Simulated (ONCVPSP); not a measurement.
**samarium (Sm): ONCV pseudisation with Wu-Cohen, scalar-relativistic reference atom.**

Input for ONCVPSP 4.0.1:

```
# ATOM AND REFERENCE CONFIGURATION
# atsym  z   nc   nv     iexc    psfile
  Sm 62.00   10    3  -118130      upf
#
#   n    l    f
    1    0    2.00
    2    0    2.00
    2    1    6.00
    3    0    2.00
    3    1    6.00
    3    2   10.00
    4    0    2.00
    4    1    6.00
    4    2   10.00
    4    3    6.00
    5    0    2.00
    5    1    6.00
    6    0    2.00
#
# PSEUDOPOTENTIAL AND OPTIMIZATION
# lmax
    2
#
#   l,   rc,      ep,       ncon, nbas, qcut
    0    1.85    0.00    4    8    6.20
    1    2.70    0.00    3    7    5.50
    2    2.20    0.05    5    9    4.80
#
# LOCAL POTENTIAL
# lloc, lpopt,  rc(5),   dvloc0
    4    5    1.20    0.00
#
# VANDERBILT-KLEINMAN-BYLANDER PROJECTORs
# l, nproj, debl
    0    3    0.40
    1    2    1.20
    2    2    1.40
#
# MODEL CORE CHARGE
# icmod, fcfact, rcfact
    0    0.00    0.00
#
# LOG DERIVATIVE ANALYSIS
# epsh1, epsh2, depsh
   -3.00    5.00    0.02
#
# OUTPUT GRID
# rlmax, drl
    6.00    0.01
#
# TEST CONFIGURATIONS
# ncnf
    4
# nvcnf
#   n    l    f
    3
    5    0    2.00
    5    1    6.00
    6    0    1.00
#
    3
    5    0    2.00
    5    1    6.00
    6    0    0.00
#
    3
    5    0    2.00
    5    1    6.00
    6    0    1.50
#
    4
    5    0    2.00
    5    1    6.00
    6    0    1.50
    5    2    0.50
#
```

Command:

```bash
oncvpsp.x < Sm.dat > Sm.out
```

The program printed (shortened: citation, most of the input echo, consistency checks and plot data are left out):

```
[... start of the log left out ...]
   4   1  6.0000   -9.57426893
   4   2 10.0000   -5.21709020
   4   3  6.0000   -0.57837946
   5   0  2.0000   -2.08327831   -2.09957183   -1.63D-02
   5   1  6.0000   -1.34354741   -1.35708053   -1.35D-02

    Total energies and differences
      AE_ref= -1.04262842D+04  AE_tst= -1.04256637D+04  dif=  6.20D-01
      PS_ref= -3.02493377D+01  PS_tst= -2.96278105D+01  dif=  6.22D-01
      PSP excitation error= -1.07D-03

Test configuration 3

   n   l     f        eae           eps        diff
   1   0  2.0000-1715.39379067
   2   0  2.0000 -280.39679189
   2   1  6.0000 -250.16196863
   3   0  2.0000  -61.51013472
   3   1  6.0000  -52.05859359
   3   2 10.0000  -39.25401872
   4   0  2.0000  -12.30172319
   4   1  6.0000   -9.19553612
   4   2 10.0000   -4.83778127
   4   3  6.0000   -0.19892265
   5   0  2.0000   -1.69926280   -1.70263728   -3.37D-03
   5   1  6.0000   -0.96220487   -0.96504013   -2.84D-03
   6   0  1.5000   -0.21808586   -0.21851451   -4.29D-04

    Total energies and differences
      AE_ref= -1.04262842D+04  AE_tst= -1.04261965D+04  dif=  8.77D-02
      PS_ref= -3.02493377D+01  PS_tst= -3.01618181D+01  dif=  8.75D-02
      PSP excitation error=  1.46D-04

Test configuration 4

sratom123: lschfb convergence ERROR n,l,iter=   4   3   4
```

The run stopped because the all-electron bound-state solver failed for one shell.

The run took about 5.9 s on one core of a shared server CPU.
